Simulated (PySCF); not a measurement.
CH₃O, charge +1, singlet, geometry from GFN2-xTB; MP2/def2-SVP in PySCF.

A correct input:

Here is a job for PySCF.
```python
from pyscf import gto, scf, mp

mol = gto.M(
    atom='''
O    -0.103649   -0.129330    0.589891
C     0.111729    0.040165   -0.600830
H     0.141939    1.016085   -1.104047
H     0.288384   -0.857768   -1.211331
H    -0.271502    0.635328    1.201233
''',
    basis='def2-svp',
    charge=1,
    spin=0,
    verbose=3,
)

mf = scf.RHF(mol)
mf.kernel()

pt = mp.MP2(mf)
pt.kernel()
print('E(MP2) = %.10f' % pt.e_tot)
```

It converges to -114.38252 Eh.

Edit:
```diff
 mf = scf.RHF(mol)
-mf.kernel()
+mf.kernel
+print('E =', mf.e_tot)
```

What does the program do after this edit?

mf.kernel was named but not called. The script prints E = 0, as no SCF has run by then; the correlated step runs the SCF itself and ends at -114.38252 Eh, so the printed SCF energy alone is wrong.

Edit:
```diff
 mf = scf.RHF(mol)
-mf.kernel()
```

What happens when this is run?

The SCF wasn't run ahead of the correlated step. The program accepts it and gives the same energy as the correct input, -114.38252 Eh, so here the slip does no harm.

Edit:
```diff
     atom='''
-O    -0.103649   -0.129330    0.589891
-C     0.111729    0.040165   -0.600830
-H     0.141939    1.016085   -1.104047
-H     0.288384   -0.857768   -1.211331
-H    -0.271502    0.635328    1.201233
+O    -0.10364914   -0.12932954    0.58989088
+C     0.11172867    0.04016533   -0.60083038
+H     0.14193939    1.01608503   -1.10404748
+H    -0.27150229    0.63532785    1.20123344
 ''',
```

Predict the outcome of the edited job.

The line of atom 4 (H) was lost. The program stops before any SCF cycle: `RuntimeError: Electron number 15 and spin 0 are not consistent`.
